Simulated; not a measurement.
Reactions of FH4InSi (`F[SiH2][InH2]`).

Gas-phase electronic energies from the program, PBE0-D4/def2-TZVP geometries. CCSD(T)/CBS adds triple-zeta CCSD(T) − MP2 to the extrapolated MP2 energy (def2 sets, frozen cores). This one scheme is used for every species. Double bonds are as drawn, so ΔE can hold a change between cis and trans. DFT in def2-TZVPP. def2 core potentials past Kr. For Ga, I, In outer-core shells are correlated without core-valence functions, which leaves a few kJ/mol of doubt a bond. Scalar relativity is left out up to krypton. One conformer a species, not always the lowest. Close contacts that the SMILES don't draw, and that count in the energies: H···Ga 2.00 Å in `CB/N=[CH]\[GaH2]`; Ga···N 2.25 Å in `F[SiH2]/N=[CH]/[GaH2]`.

| reaction | PBE-D4 (kJ/mol) | PBE0-D4 (kJ/mol) | ωB97X-V (kJ/mol) | CCSD(T)/CBS(def2) (kJ/mol) |
| --- | --- | --- | --- | --- |
| `F[SiH2][InH2]` + `N[SiH]1C[SiH2]1` → `F[SiH2][SiH]1C[SiH2]1` + `[NH2][InH2]` | 20 | 27 | 29 | 21 |
| `F[SiH2][InH2]` + `BC` → `C[BH][InH2]` + `F[SiH3]` | 32 | 33 | 31 | 26 |
| `F[SiH2][InH2]` + `O[SiH](O)/C=C/[SiH3]` → `O[SiH](O)/C=C\[SiH2]F` + `[SiH3][InH2]` | -25 | -27 | -26 | -25 |
| `F[SiH2][InH2]` + `CB[SiH3]` → `[SiH3]B[CH2][InH2]` + `F[SiH3]` | -24 | -21 | -16 | -41 |
| `F[SiH2][InH2]` + `C=[N][GaH2]` → `F[SiH2][GaH2]` + `C=[N][InH2]` | 49 | 49 | 46 | 44 |
| `F[SiH2][InH2]` + `C=C[SiH2]O` → `C=C[SiH2]O[SiH2]F` + `[InH3]` | -92 | -102 | -115 | -115 |
| `F[SiH2][InH2]` + `CB/N=[CH]\[GaH2]` → `F[SiH2]/N=[CH]/[GaH2]` + `C[BH][InH2]` | 56 | 55 | 47 | 41 |
| `F[SiH2][InH2]` + `N=C(N)F` → `N=[C](N)[InH2]` + `F[SiH2]F` | -120 | -121 | -132 | -156 |
| `F[SiH2][InH2]` + `C=CS[SiH3]` → `[SiH3][InH2]` + `C=C(F)S[SiH3]` | 167 | 174 | 177 | 192 |
| `F[SiH2][InH2]` + `O[SiH2]I` → `O[SiH](I)[SiH2]F` + `[InH3]` | 24 | 25 | 25 | 30 |

Largest T1 diagnostic: 0.017, for `C=[N][GaH2]`.

Wall-clock times of runs on species here (4 to 14 atoms): PBE-D4/def2-TZVPP single point (27 runs), 0.55 to 63 s each on 2 to 4 threads, plus one NVIDIA H100 GPU for 3 of the runs; PBE0-D4/def2-TZVP vibrational analysis (21 runs), 4.1 s to 4.7 min each on 2 to 4 threads, plus one NVIDIA H100 GPU for one of the runs. They ran on various AMD EPYC, Arm Neoverse and Intel Xeon processors (where recorded). Some hosts and some GPUs were shared, so the times are rough. The program was a development build.
